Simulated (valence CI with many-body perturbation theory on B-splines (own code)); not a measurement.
The numbers below are computed, except where a source is named.
## Lv+: input, log and results

Level of theory: valence CI with perturbative core correlation (CI+MBPT): five valence electrons over a frozen Dirac-Fock core [Rn] 5f14 6d10, a basis of 6 s, 6 p, 5 d, 3 f, 1 g functions for each j, with the one-electron correlation potential Σ1 (screened to all orders), the two-electron term Σ2, the three-electron term Σ3, Breit, model QED; selected single and double excitations, second order for the rest, scaled by the run's own slope (own B-spline code, finite nucleus).

Command, and the settings that its task file holds:

```sh
python run_cv.py task.json out
```

```
atom Lv  Z=116  mass_number=293  rms_radius_fm=6.1226
core [Rn] 5f14 6d10
valence 7s2 7p3
avg = 1
basis = S
breit = 1
cap = 10000
capref = 1200
cscale = 1
de = 0.0
dress = 0
eps = 2e-08
extrap = 1
h = 0.27
hh = 1
l2 = 3
lcore = 6
maxit = 60
n2 = 1
natural = 1
nlev = 20
nno = [3, 3, 3, 2, 1]
nroot = 26
nsp = [3, 3, 2, 1, 0]
pt2 = 1
qed = 1
rpa = 1
s1 = 1
s2 = 1
s3 = 1
screen = 1
tol = 2e-05
whole = 1
```

It took 2.8 min on 1 thread of Arm Neoverse N1, with other jobs on the host.

Log. The first blocks belong to the next ion, which gives the ionisation energy. Fields: 2J, parity (1 odd), roots, reference size, generating configurations, candidates as configurations/state functions, variational space P, stored matrix elements, Davidson steps; e2 is the range of second-order energies in hartree. The first line gives the box (bohr), its intervals, the orbitals and the steps of their self-consistent field. Window is the range of levels sought, series limit the energy at which the first omitted orbital would enter, core excitation an estimate of the first excitation out of the core, left out the lowest levels not solved, and shifts from estimates the range by which levels moved from their first estimate, all in cm⁻¹.

```
rmax 28.0 intervals 65 orbitals 36 references ['7s2 7p3'] scf 8 t 2.2
2J=0 par=0 roots 2 ref 22 generators 11 cand 4507/7365 P 720/999 nnz 0 it 0
2J=0 par=0 roots 2 ref 22 generators 51 cand 12425/22792 P 3136/4999 nnz 1.3e+06 it 7
   second order: generators 126 cand 18450/35524 e2 -0.00012 -0.00006
reference levels 149, estimated 25, window 79935 1/cm; series limit 79935, core excitation 117466
2J=3 par=1 roots 5 ref 24 generators 25 cand 16735/129460 P 929/3527 nnz 1.3e+06 it 5
2J=3 par=1 roots 5 ref 24 generators 115 cand 48019/549649 P 2133/10000 nnz 8.8e+06 it 8
   second order: generators 351 cand 95406/1369340 e2 -0.00201 -0.00079
2J=1 par=0 roots 3 ref 16 generators 18 cand 11973/53397 P 1323/3511 nnz 1.2e+06 it 5
2J=1 par=0 roots 3 ref 16 generators 73 cand 32186/174717 P 3286/9998 nnz 5.8e+06 it 8
   second order: generators 220 cand 69866/477346 e2 -0.00088 -0.00034
2J=1 par=1 roots 4 ref 15 generators 26 cand 15495/71057 P 1261/3517 nnz 1.1e+06 it 5
2J=1 par=1 roots 4 ref 15 generators 106 cand 42842/251242 P 3283/10000 nnz 6.1e+06 it 8
   second order: generators 312 cand 86018/629288 e2 -0.00098 -0.00035
2J=3 par=0 roots 3 ref 22 generators 13 cand 10763/68724 P 904/3519 nnz 1.3e+06 it 5
2J=3 par=0 roots 3 ref 22 generators 83 cand 41453/443286 P 2091/9993 nnz 9.2e+06 it 7
   second order: generators 240 cand 81051/1112069 e2 -0.00111 -0.00057
2J=5 par=1 roots 2 ref 19 generators 11 cand 9060/89975 P 727/3517 nnz 1.7e+06 it 4
2J=5 par=1 roots 2 ref 19 generators 58 cand 30607/427988 P 1959/9998 nnz 1e+07 it 6
   second order: generators 190 cand 69631/1296533 e2 -0.00108 -0.00046
2J=5 par=0 roots 3 ref 20 generators 17 cand 13084/109824 P 864/3505 nnz 1.2e+06 it 5
2J=5 par=0 roots 3 ref 20 generators 88 cand 42096/609082 P 2017/9999 nnz 9.4e+06 it 7
   second order: generators 248 cand 80464/1538058 e2 -0.00142 -0.00073
2J=7 par=1 roots 1 ref 12 generators 5 cand 4909/40349 P 637/3504 nnz 3.1e+06 it 4
2J=7 par=1 roots 1 ref 12 generators 24 cand 20488/327796 P 1352/8658 nnz 7.3e+06 it 6
   second order: generators 74 cand 44096/905587 e2 -0.00033 -0.00033
left out: unestimated 115277, estimated 102557, shifts from estimates -163 to 25
operators 23.7
```

The Davidson iterations converged.

Mean errors against measured p-block spectra of neutral and singly charged atoms are about 60 cm⁻¹ for light ones, 150 cm⁻¹ for heavy ones and 200 to 350 for 6p and 7p shells, the worst levels three or four times that. Among the levels kept, up to 330 cm⁻¹ of a level comes from second order outside the variational space, and about a tenth of that is noise between levels of different J, which matters for small intervals. The start configuration was taken from a lighter ion of the sequence.

```
Valence energy                            : -8.090081 hartree
Ionisation energy                         : 13.392 eV
Reference configurations for the orbitals : 7s2 7p3
Radial orbitals                           : 36
Box radius                                : 28.01 bohr
Largest variational space                 : 10000
Lowest levels                             : (7s^2 7p1/2^2 7p3/2) J=3/2 0.0, (7s^2 7p1/2^2 8s) J=1/2 39074, (7s^2 7p1/2 7p3/2^2) J=3/2 54419, (7s^2 7p1/2^2 8p1/2) J=1/2 54574, (7s^2 7p1/2^2 7d3/2) J=3/2 57332, (7s^2 7p1/2 7p3/2^2) J=5/2 58977, (7s^2 7p1/2^2 7d5/2) J=5/2 60112, (7s^2 7p1/2^2 8p3/2) J=3/2 64076, (7s^2 7p1/2 7p3/2^2) J=1/2 65666, (7s^2 7p1/2^2 9s) J=1/2 73253, (7s^2 7p1/2^2 9p1/2) J=1/2 79206, (6f5/2 7s^2 7p1/2^2) J=5/2 79256, (6f7/2 7s^2 7p1/2^2) J=7/2 79403, (7s^2 7p1/2^2 8d3/2) J=3/2 79794 cm⁻¹
```

Levels are named by their leading jj configuration (3d3/2^4 stands for four electrons in 3d with j = 3/2), which in mixed levels can hold well under half, so a name can repeat and another be missing.
